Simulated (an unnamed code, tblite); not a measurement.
Removing and adding an electron: Mo2(O2CH)4 (C4H4Mo2O8). Charge 0, multiplicity 1. Geometry: PBE-D4/def2-SVP. The unnamed code, gas phase; energy differences of separate SCF runs; the oxidised species was run as a doublet alone; the reduced species was run as a doublet alone.

Cartesian coordinates in Å:
```
Mo -0.452 0.437 0.842
Mo 0.452 -0.436 -0.843
O 0.985 1.957 0.914
C 1.897 1.925 0.019
H 2.679 2.717 0.028
O 1.950 1.024 -0.886
O -1.671 1.650 -0.350
C -1.536 1.529 -1.616
H -2.168 2.158 -2.281
O -0.706 0.717 -2.150
O -1.950 -1.023 0.886
C -1.896 -1.926 -0.018
H -2.676 -2.720 -0.025
O -0.985 -1.956 -0.915
O 0.706 -0.716 2.150
C 1.535 -1.529 1.615
H 2.166 -2.159 2.280
O 1.671 -1.649 0.349
```

In the def2 sets Mo takes a core potential; there is no spin–orbit coupling. The xTB rows come from tblite.

```json
{"level": "GFN2-xTB", "−HOMO (eV)": "10.35", "vertical IE (eV)": "12.88", "−LUMO (eV)": "8.31", "vertical EA (eV)": "5.47", "HOMO–LUMO gap (eV)": "2.04", "IE − EA (eV)": "7.41", "remarks": "–"}
{"level": "PBE0-D4/def2-SVP", "−HOMO (eV)": "5.60", "vertical IE (eV)": "7.26", "−LUMO (eV)": "1.78", "vertical EA (eV)": "0.23", "HOMO–LUMO gap (eV)": "3.82", "IE − EA (eV)": "7.04", "remarks": "HOMO above zero (-1 doublet), restricted SCF unstable in HF (singlet)"}
```

(1) Estimate the rows for GFN1-xTB, PBE-D4/def2-SVP.

## Answers

(1) 
```tsv
level	−HOMO (eV)	vertical IE (eV)	−LUMO (eV)	vertical EA (eV)	HOMO–LUMO gap (eV)	IE − EA (eV)	remarks
GFN1-xTB	10.51	12.93	8.22	5.78	2.29	7.16	–
PBE-D4/def2-SVP	4.89	7.43	2.54	-0.02	2.35	7.45	HOMO above zero (-1 doublet), restricted SCF unstable in HF (singlet)
```

   A HOMO above zero means that the electron is unbound at that level or that self-interaction error raises the level; the energy of removing that electron tells which. Raw xTB energy differences between charge states are shifted by several eV; the methods need an empirical correction for them. Sets without diffuse functions give affinities that are too small. A negative affinity means that the extra electron isn't bound; its size then hangs on the basis.

Wall times with 18 atoms in the input: PBE-D4/def2-SVP single point in the unnamed code (3 runs), 8.5 to 22 s each on 4 threads; PBE0-D4/def2-SVP single point in the unnamed code (3 runs), 15 to 34 s each on 4 threads. They ran on Arm Neoverse V1. Each time covers all that its run computed. The hosts were shared, and the unnamed code was a development build.
